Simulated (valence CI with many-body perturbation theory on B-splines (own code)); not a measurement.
# Hs LIX: what each term of the Hamiltonian does

Calculated by configuration interaction combined with many-body perturbation theory (CI+MBPT): four valence electrons over a frozen Dirac-Fock core [Kr] 4d10, radial functions for each j: 8 s, 8 p, 9 d, 9 f, 6 g, 3 h, 2 i, with the one-electron correlation potential Σ1 (screened to all orders), the two-electron term Σ2, the three-electron term Σ3, Breit, model QED; selected single and double excitations, second order for the rest (own B-spline code, finite nucleus).

No measured spectrum was set against this ion. As an estimate, large intervals hold to a few tenths of a per cent, small ones and those within an open d or f shell to about a per cent. Core correlation moves these levels by up to 15000 cm⁻¹, and in measured spectra 5 to 20 % of such shifts remained as error; rates that hang on mixing are uncertain with them. Only levels of the ground parity were solved; by the run's estimate the other parity begins above the list, which can be wrong where configurations are misplaced. The start configuration was taken from a lighter ion of the sequence.

Each rung adds one term. CI alone is the Dirac-Coulomb CI over the frozen core; QED comes last and gives the full result, which names the levels. Energies are above (4f5/2^4) J=4 on the same rung, in cm⁻¹.

Levels are named by their leading jj configuration (3d3/2^4 stands for four electrons in 3d with j = 3/2), which in mixed levels can hold well under half, so a name can repeat and another be missing. Letters in brackets count levels of one name in rising energy.

| Level | CI alone | Σ1 | Σ2 | Σ3 | Breit | QED | Full |
| --- | --- | --- | --- | --- | --- | --- | --- |
| (4f5/2^4) J=2 | 55790 | +29 | -3761 | +925 | +2975 | -10 | 55948 |
| (4f5/2^4) J=0 | 181194 | +187 | -7719 | +795 | +6375 | +25 | 180858 |
| (4f5/2^3 4f7/2) J=5 [a] | 254890 | +1714 | +3789 | +191 | -8931 | +1017 | 252671 |
| (4f5/2^3 4f7/2) J=4 [a] | 286226 | +1709 | +2157 | +308 | -7327 | +995 | 284069 |
| (4f5/2^3 4f7/2) J=1 [a] | 298414 | +1737 | +903 | +1085 | -4312 | +1009 | 298835 |
| (4f5/2^3 4f7/2) J=6 [a] | 312473 | +1805 | +2839 | +40 | -13718 | +1044 | 304481 |
| (4f5/2^3 4f7/2) J=7 | 322368 | +1779 | +2362 | -37 | -16142 | +1022 | 311353 |
| (4f5/2^3 4f7/2) J=3 [a] | 316678 | +1755 | +1097 | +676 | -7122 | +1008 | 314091 |
| (4f5/2^3 4f7/2) J=8 | 329525 | +1769 | +2360 | +284 | -18994 | +1012 | 315955 |
| (4f5/2^3 4f7/2) J=2 [a] | 320560 | +1757 | -153 | +763 | -5743 | +1008 | 318192 |
| (4f5/2^3 4f7/2) J=3 [b] | 328205 | +1768 | -916 | +1144 | -5189 | +1011 | 326024 |
| (4f5/2^3 4f7/2) J=2 [b] | 344102 | +1810 | +248 | -408 | -6247 | +1032 | 340536 |
| (4f5/2^3 4f7/2) J=5 [b] | 370109 | +1835 | -824 | +357 | -10714 | +1031 | 361794 |
| (4f5/2^3 4f7/2) J=4 [b] | 403323 | +1860 | -3740 | +2309 | -8936 | +1029 | 395844 |
| (4f5/2^3 4f7/2) J=1 [b] | 424940 | +1887 | -4535 | +1161 | -1613 | +1038 | 422878 |
| (4f5/2^3 4f7/2) J=4 [c] | 458885 | +2027 | -3961 | +722 | -7893 | +1107 | 450887 |
| (4f5/2^3 4f7/2) J=6 [b] | 463648 | +1956 | -3970 | +968 | -11945 | +1058 | 451716 |
| (4f5/2^3 4f7/2) J=5 [c] | 493894 | +2105 | -5452 | +987 | -9253 | +1136 | 483418 |
| (4f5/2^3 4f7/2) J=3 [c] | 491676 | +2046 | -6550 | +1659 | -5793 | +1099 | 484137 |

The middle columns are the shifts that each term adds.

Q: How does the ionisation energy move along the ladder, and which term matters most?

A: CI alone 3566.3, + Σ1 3570.3, + Σ2 3582.0, + Σ3 3582.1, + Breit 3579.9, + QED 3580.2 eV. The largest step is Σ2, 11.8 eV.

Time and hardware: the run behind this took 4.2 min (wall time) on one thread of Arm Neoverse V1. The host was shared with other jobs, which can slow a run.
